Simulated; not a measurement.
The mean radii <r> (bohr) of the occupied orbitals of an atom or ion are listed with their occupations. All-electron calculation, scalar-relativistic Kohn-Sham, LDA (Slater exchange, Perdew-Wang correlation), spin-polarised, spherical densities, finite nucleus; Fermi nuclear charge, rms radius of each element as measured or else 0.836 A^(1/3) + 0.57 fm. Program: a radial shooting solver on a logarithmic mesh with Libxc functionals.

| orbital | occ. | <r> |
|---|---|---|
| 1s | 2 | 0.01261 |
| 2s | 2 | 0.05288 |
| 2p | 6 | 0.05001 |
| 3s | 2 | 0.1357 |
| 3p | 6 | 0.1407 |
| 3d | 10 | 0.1281 |
| 4s | 2 | 0.2774 |
| 4p | 6 | 0.2945 |
| 4d | 10 | 0.2946 |

Name the element and its charge. Open shells, if any, are filled with parallel spins first.

Answer. Z = 97, berkelium, charge +51: Bk51+ in [Kr] 4d10. The 1s radius gives Z: for a bare nucleus <r> = (2 gamma + 1)/(2Z) with gamma = sqrt(1 - (Z/c)^2), 0.01244 bohr for Z = 97, and screening makes it slightly larger (0.01261 here). The occupations add up to 46, and the charge is Z minus that.

Time and hardware: the run behind this took 0.29 s on one thread of Arm Neoverse N1. The host was shared with other jobs.
